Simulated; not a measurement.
Values are calculated unless marked as measured or tabulated.
Q: The mean radii <r> (bohr) of the occupied orbitals of an atom or ion are listed with their occupations. Code: a radial shooting solver on a logarithmic mesh with Libxc functionals. Model: scalar-relativistic Kohn-Sham, LDA (Slater exchange, VWN5 correlation), spin-polarised, spherical densities, finite nucleus; Fermi nuclear charge, rms radius of each element as measured or else 0.836 A^(1/3) + 0.57 fm.

orbital  occ.      <r>
1s down     1  0.01070
1s up       1  0.01070
2s up       1  0.04486
2s down     1  0.04486
2p up       3  0.04413
2p down     3  0.04413
3s up       1   0.1166
3s down     1   0.1166
3p up       3   0.1247
3p down     3   0.1247
3d up       5   0.1146
3d down     5   0.1146
4s up       1   0.2490
4s down     1   0.2490
4p up       3   0.2758
4p down     3   0.2757
4d up       5   0.2846
4d down     5   0.2845
4f up       7   0.2716
4f down     7   0.2715
5s up       1   0.4942
5s down     1   0.4936
5p up       3   0.5641
5p down     3   0.5636
5d up       5   0.6345
5d down     5   0.6345
6s up       1   0.9760
6s down     1   0.9804
5f up       7   0.7487
5f down     2   0.7516
6p up       3    1.145
6p down     3    1.151

Name the element and its charge. Open shells, if any, are filled with parallel spins first.

A: Z = 107, bohrium, charge +12: Bh12+ in [Rn] 5f9. The 1s radius gives Z: for a bare nucleus <r> = (2 gamma + 1)/(2Z) with gamma = sqrt(1 - (Z/c)^2), 0.01051 bohr for Z = 107, and screening makes it slightly larger (0.01070 here). The occupations add up to 95, and the charge is Z minus that.

Cost: the run behind this took 0.33 s of wall time on one thread (processor not recorded).
